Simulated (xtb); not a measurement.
CH$_{2}$O$_{2}$, triplet, from a rough starting geometry (a higher spin typed on purpose: for a closed-shell molecule this is an excited state).

xtb was given this input:
```
$ xtb mol.xyz --gfn 2 --uhf 2 --opt vtight --json

# file mol.xyz
5

O      0.77281401    -0.59686998    -0.04841995
C     -0.41862948     0.08240105     0.02099449
O     -0.59609497     1.22213960     0.06941185
H      1.42978465     0.15288918    -0.03959252
H     -1.17010509    -0.77862061    -0.00384844
```

Q: What is the computed dipole moment (GFN2-xTB run with xtb)?

A: 2.77 D

Q: Give the total energy at the end of the optimisation at the level GFN2-xTB.

A: -11.104590 Ha
